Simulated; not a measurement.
`BCS[SiH](F)Cl` + `CNC` → `BN(C)C` + `CS[SiH](F)Cl` at 298.15 K and 1 bar (ligand exchange at a B–C bond).

Isolated molecules relaxed with PBE0-D4/def2-TZVP; ΔE leaves out vibrations. CBS: MP2 limit from def2 TZ/QZ plus the TZ coupled-cluster correction, frozen cores. One conformer a species, not always the lowest. Close contacts that the SMILES don't draw, and that count in the energies: S···B 2.11 Å in `BCS[SiH](F)Cl`.

```json
{"species": "`BCS[SiH](F)Cl`", "CCSD(T)/CBS energy (Eh)": "-1312.41493", "H − E (kJ/mol)": "194.4", "S (J/(mol·K))": "373.0"}
{"species": "`CNC`", "CCSD(T)/CBS energy (Eh)": "-135.00321", "H − E (kJ/mol)": "256.9", "S (J/(mol·K))": "271.4"}
{"species": "`BN(C)C`", "CCSD(T)/CBS energy (Eh)": "-160.43703", "H − E (kJ/mol)": "291.8", "S (J/(mol·K))": "289.5"}
{"species": "`CS[SiH](F)Cl`", "CCSD(T)/CBS energy (Eh)": "-1287.03339", "H − E (kJ/mol)": "161.3", "S (J/(mol·K))": "363.2"}
```

H − E and S are ideal-gas, rigid-rotor, harmonic terms from PBE0-D4/def2-TZVP, for one conformer and one mirror image of each species. 1 Eh = 2625.50 kJ/mol, R = 8.31446 J/(mol·K).

Question: By hand: ΔE, ΔH, ΔS and ΔG.

Answer: ΔE = (-160.43703) + (-1287.03339) − (-1312.41493) − (-135.00321) = -0.05228 Eh = -137.3 kJ/mol. Δ(H − E) = 291.8 + 161.3 − 194.4 − 256.9 = 1.8, so ΔH = -135.5 kJ/mol. ΔS = 289.5 + 363.2 − 373.0 − 271.4 = 8.3 J/(mol·K). ΔG = -135.5 − 298.15 × (8.3)/1000 = -138.0 kJ/mol.

Question: By hand: the equilibrium constant, and the temperature at which ΔG would vanish if ΔH and ΔS stayed fixed.

Answer: log₁₀ K = −ΔG/(RT ln 10) = 24.2. ΔH and −TΔS have one sign here, so there is no such temperature.

The number of gas molecules stays the same, so ΔS is small and ΔH decides. A doubt of 5 kJ/mol in ΔE shifts log₁₀ K by 0.9 here. Other conformers and mirror images would add mixing entropy, several J/(mol·K) or more a flexible species. Modes under 60 cm⁻¹, often nearly free rotors, make the harmonic entropy too high. These are equilibria of isolated gas molecules and say nothing of rates. Largest T1 diagnostic: 0.012 (customary marks: 0.02 for closed shells, 0.045 for open ones).

ΔS is within the doubt of such terms, so its sign, and with it that verdict, could turn.

Wall times of runs on species here (9 to 12 atoms): PBE0-D4/def2-TZVP relaxation (4 runs), 12 to 48 s each; PBE0-D4/def2-TZVP vibrational analysis (4 runs), 67 s to 5 min each. They ran on 2 to 4 threads of Arm Neoverse V1 (where recorded). Some hosts were shared with other jobs. The program was a development build.
